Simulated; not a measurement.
Reactions of CH8OSSi2 (`C[Si](O)([SiH3])S`).

Calculated with an electronic-structure code (gas phase, PBE0-D4/def2-TZVP geometries, no zero-point term in ΔE). CBS: MP2 limit from def2 TZ/QZ plus the TZ coupled-cluster correction, frozen cores. This one scheme is used for every species. Functionals use def2-TZVPP. def2 core potentials past Kr. For Sb, Se outer-core shells are correlated without core-valence functions, which leaves a few kJ/mol of doubt a bond. Scalar relativity is left out up to krypton. Each species was taken in one conformer, which may not be the lowest.

| reaction | r2SCAN-D4 (eV) | ωB97M-V (eV) | HF/CBS(def2) (eV) | CCSD(T)/CBS(def2) (eV) |
| --- | --- | --- | --- | --- |
| `C[Si](O)([SiH3])S` + `[OH][Zn][O][SiH3]` → `C[O][Zn][O][SiH3]` + `O[SiH]([SiH3])S` | 1.26 | 1.26 | 1.03 | 1.28 |
| `C[Si](O)([SiH3])S` + `NB(O)Cl` → `NB(Cl)O[SiH3]` + `C[SiH](O)S` | -0.81 | -0.90 | -1.22 | -0.89 |
| `C[Si](O)([SiH3])S` + `[OH][SbH2]` → `[OH][SbH][SiH3]` + `C[SiH](O)S` | -0.32 | -0.35 | -0.41 | -0.37 |
| `C[Si](O)([SiH3])S` + `[SiH3]C[SeH]` → `O[Si]([SiH3])([SiH3])S` + `CC[SeH]` | 0.43 | 0.53 | 0.50 | 0.47 |
| `C[Si](O)([SiH3])S` + `O[SiH2][SiH3]` → `[SiH3]O[SiH2][SiH3]` + `C[SiH](O)S` | -1.06 | -1.15 | -1.48 | -1.14 |
| `C[Si](O)([SiH3])S` + `[CH3][AlH][OH]` → `[CH3][AlH][O][SiH3]` + `C[SiH](O)S` | -1.10 | -1.18 | -1.57 | -1.16 |
| `C[Si](O)([SiH3])S` + `NN` → `NN[SiH3]` + `C[SiH](O)S` | -0.42 | -0.50 | -0.66 | -0.45 |
| `C[Si](O)([SiH3])S` + `C=C(O)S` → `C=C(O)SC` + `O[SiH]([SiH3])S` | 0.62 | 0.61 | 0.53 | 0.59 |
| `C[Si](O)([SiH3])S` + `[NH2][AlH2]` → `[AlH2][NH][SiH3]` + `C[SiH](O)S` | -0.52 | -0.61 | -0.82 | -0.59 |

Largest T1 diagnostic: 0.016, for `[OH][Zn][O][SiH3]`.

Wall times of runs on species here (5 to 13 atoms): PBE0-D4/def2-TZVPP single point (22 runs), 0.75 to 6 s each on 2 to 4 threads, plus one NVIDIA H100 GPU for one of the runs; PBE0-D4/def2-TZVP vibrational analysis (19 runs), 9 s to 3.6 min each on 2 to 4 threads, plus one NVIDIA H100 GPU for one of the runs. They ran on various AMD EPYC, Arm Neoverse and Intel Xeon processors (where recorded). Some hosts and some GPUs were shared with other jobs. The program was a development build.
